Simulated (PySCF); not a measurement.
Input for PySCF:
```python
from pyscf import gto, scf, dft

mol = gto.Mole()
mol.atom = '''
    B     0.000000    0.000000    0.000000
'''
mol.basis = '6-311g**'
mol.charge = 0
mol.spin = 1
mol.verbose = 4
mol.build()

mf = dft.UKS(mol)
mf.xc = 'wb97x_v'
mf.kernel()
```

### Question
What does this run give for the total energy, dipole moment, HOMO energy, <S^2>, number of basis functions?

### Answer

* **total energy**: -24.6519 Eh
* **dipole moment**: 0.00 D
* **HOMO energy**: -7.61 eV
* **<S^2>**: 0.752
* **number of basis functions**: 18

These values belong to the state on which the SCF converged, which isn't shown to be the lowest.
